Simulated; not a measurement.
Dispersion coefficients C6 (hartree bohr^6) between ground-configuration atoms and ions, from the Casimir-Polder integral (3/pi) of alpha_A(iw) alpha_B(iw). Method: scalar-relativistic Kohn-Sham, exchange-only LDA, spin-polarised, spherical densities, finite nucleus; open shells are filled with parallel spins first (spin-orbit coupling, left out, can overturn this in heavy ions); Fermi nuclear charge, rms radius of each element as measured or else 0.836 A^(1/3) + 0.57 fm; computed with a radial shooting solver on a logarithmic mesh with Libxc functionals. Response by self-consistent Sternheimer equations with the Hartree and adiabatic exchange-only LDA kernel, the relativistic mass of each level held fixed and spin-orbit coupling left out. For heavy and open-shell atoms this level of theory can miss by tens of per cent.

C6      O2+     As     Ac   Hs2+
O2+   2.416
As    24.31  318.3
Ac    68.54   1034   3900
Hs2+  19.58  215.1  635.3  163.3

Static polarisabilities (bohr^3): O2+ ([He] 2s2 2p2) 1.795, As ([Ar] 3d10 4s2 4p3) 36.61, Ac ([Rn] 6d1 7s2) 210.5, Hs2+ ([Rn] 5f14 6d5 7s1) 18.42. The combination rule 2 Ca Cb / ((alpha_b/alpha_a) Ca + (alpha_a/alpha_b) Cb) gives 989.7 for As-Ac, against 1034 from the integral.

Cost: 4 timed runs behind this took 0.42 to 4.2 s of wall time each, on one thread (processor not recorded).
